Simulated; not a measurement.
Geometry (Å), basis def2-TZVPD:
```xyz
4

Nb    -0.03348     0.01583     0.06870
O     -1.25775    -1.14517    -0.12931
F     -0.34759     1.63676    -0.84622
F      1.61812    -0.69095     0.64820
```

Output of a run of the program:

```
Functional definition: BHLYP
integrals: 0.07 GiB planned
1085 factors; their error is unknown
mean field: 0.83 GiB planned
mean field evaluation 1: about -9020.1008 eV, gradient 6.0e1 eV
mean field evaluation 2: about -8908.9230 eV, gradient 1.8e2 eV
mean field evaluation 4: about -9032.1837 eV, gradient 1.6e1 eV
mean field evaluation 8: about -9032.9840 eV, gradient 1.2e-1 eV
mean field evaluation 16: about -9033.0789 eV, gradient 1.5e-3 eV
mean field -9033.07894166 eV, -331.9595282653 hartree, gradient 3.3e-5 eV, S^2 0.754263; 1 other end points of the search recorded, 0 dependent functions left out
the calculation of the forces begins
reference -9033.07912417 eV, -331.9595349723 hartree; 20, 19 occupied and 140, 141 virtual orbitals, 1085 factors
Total energy: -9033.07912417 eV, -331.9595349723 hartree
Atom 0 at    -0.033481     0.015832     0.068700 Å, force    -0.687013    -0.744798    -0.256423 eV/Å
Atom 1 at    -1.257753    -1.145174    -0.129315 Å, force     0.792341     0.774502     0.164144 eV/Å
Atom 2 at    -0.347593     1.636757    -0.846218 Å, force     0.091604    -0.185687     0.155818 eV/Å
Atom 3 at     1.618118    -0.690950     0.648198 Å, force    -0.196932     0.155984    -0.063539 eV/Å
Dipole moment:     0.181628     0.286754     0.207740 e Å
```

Problem. Write an input that produces this run.

Solution. Several could match; the one computed here: 
Input:
```yaml
crystal:
  periodic: [false, false, false]
  atoms:
    - {symbol: Nb, position_ang: [-0.03348067, 0.01583237, 0.06870002]}
    - {symbol: O, position_ang: [-1.25775266, -1.14517377, -0.12931487]}
    - {symbol: F, position_ang: [-0.34759301, 1.63675701, -0.84621835]}
    - {symbol: F, position_ang: [1.61811840, -0.69095002, 0.64819813]}
basis:
  gaussian:
    orbitals: def2-TZVPD
hamiltonian:
  xc: {name: BHLYP}
magnetization: {spin_polarized: true, initial_magnetization: 1}
output: {forces: true}
```

The spin state was set by rule; other spins were not relaxed.
